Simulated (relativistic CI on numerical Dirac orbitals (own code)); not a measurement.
**Calculated levels, No XLIX**

Method of calculation: Dirac-Coulomb-Breit CI, orbitals from a KLI potential per configuration, model QED, unscaled Slater integrals (own radial code, finite nucleus).

Configurations in the expansion (outside the closed core [Ar] 3d10 4d10): 4s2 4p6 4f8, 4s2 4p6 4f7 5s, 4s2 4p5 4f9, 4s 4p6 4f9, 4p6 4f9 5s. Levels of other configurations are missing.

The lowest level is 4s2 4p6 4f8 5G_6, with 31 % of that term; Hund's rules for 4s2 4p6 4f8 give 7F with J = 6, of which the calculation keeps J, while another term leads.

```tsv
No.	Configuration	Term	J	E (cm⁻¹)	%	Next component (%)	Landé g
1	4s2 4p6 4f8	5G	6	0	31	24 3H	1.228
2	4s2 4p6 4f8	3F	4	14807	26	22 5D	1.232
3	4s2 4p6 4f8	3P	2	62007	25	19 3D	1.269
4	4s2 4p6 4f8	3P	0	127478	42	28 5D	
5	4s2 4p6 4f8	7F	5	147824	39	29 5G	1.319
6	4s2 4p6 4f8	7F	6	155798	34	20 3K	1.153
7	4s2 4p6 4f8	7F	3	163776	27	24 5D	1.289
8	4s2 4p6 4f8	5D	4	188197	27	24 3H	1.115
9	4s2 4p6 4f8	5D	1	191999	38	28 7F	1.276
10	4s2 4p6 4f8	3M	10	193800	40	31 5L	1.090
11	4s2 4p6 4f8	3I	7	200274	28	23 3K	1.104
12	4s2 4p6 4f8	3K	8	217113	34	19 5I	1.095
13	4s2 4p6 4f8	3G	5	221009	22	16 3H	1.105
14	4s2 4p6 4f8	3L	9	226356	29	24 5K	1.098
15	4s2 4p6 4f8	3F	3	234681	20	19 3G	0.995
16	4s2 4p6 4f8	3H	6	234884	30	20 3I	1.072
17	4s2 4p6 4f8	3H	5	236522	24	21 3G	1.121
18	4s2 4p6 4f8	3F	2	247744	39	24 5G	0.811
19	4s2 4p6 4f8	3I	7	249475	30	21 3K	1.077
20	4s2 4p6 4f8	3P	2	269325	23	22 5P	1.462
21	4s2 4p6 4f8	3F	4	275126	21	18 5G	1.186
22	4s2 4p6 4f8	5D	3	275532	28	17 3F	1.316
23	4s2 4p6 4f8	3H	6	281038	23	23 5H	1.120
24	4s2 4p6 4f8	3H	4	284075	33	22 1G	0.948
25	4s2 4p6 4f8	3K	8	286956	35	20 3L	1.087
26	4s2 4p6 4f8	3F	2	289779	26	14 3D	1.096
27	4s2 4p6 4f8	3H	5	302330	24	20 3I	1.041
28	4s2 4p6 4f8	3P	0	312025	46	33 5D	
29	4s2 4p6 4f8	3D	1	316753	28	28 3P	0.855
30	4s2 4p6 4f8	7F	4	319438	44	17 5D	1.378
```

Energies count from the lowest computed level.

The mean weight of the leading LS term, summed over parents, in these 30 levels is 31 %, and that of the leading jj configuration (from the same eigenvectors) 87 %, so jj coupling describes them better and the LS labels are nominal.

At this charge energies of transitions that change n are usually good to better than 1 %, and those within a shell (Δn = 0) to a few per cent.

LS names give the leading component of a level, which can be under half, so a name can repeat, a term be missing and a line seem to break the LS rules.

Time and hardware: the calculation behind this needed 1.1 s of wall time on one thread (processor not recorded).
